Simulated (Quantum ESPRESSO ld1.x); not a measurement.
Values are calculated unless marked as measured or tabulated.
Problem. The aim is neutral uranium in [Rn] 5f3 6d1 7s2. This ld1.x (Quantum ESPRESSO 7.5) run was made with `OMP_NUM_THREADS=1 ld1.x < ld1.in > ld1.out`. Can the result be used? Name any fault.

```
 &input
    zed=92.0,
    iswitch=1,
    rel=1,
    dft='BLYP',
    config='[Rn] 5f3 6d1 7s2',
    dx=0.001,
    prefix='ld1',
    max_out_wfc=37,
    file_charge='ld1.rho',
 /
```

Output (excerpt):

```
     Program LD1 v.7.5 starts

 %%%%%%%%%%%%%%%%%%%%%%%%%%%%%%%%%%%%%%%%%%%%%%%%%%%%%%%%%%%%%%%%%%%%%%%%%%%%%%
     Error in routine do_mesh (1):
     ndmx is too small
 %%%%%%%%%%%%%%%%%%%%%%%%%%%%%%%%%%%%%%%%%%%%%%%%%%%%%%%%%%%%%%%%%%%%%%%%%%%%%%

     stopping ...
```

Solution. No (refused). The line at issue: dx=0.001. The program stops in do_mesh with "ndmx is too small": the mesh holds 3500 points at most, so dx, xmin and rmax must fit that. The sound input gives -27980.333 hartree.
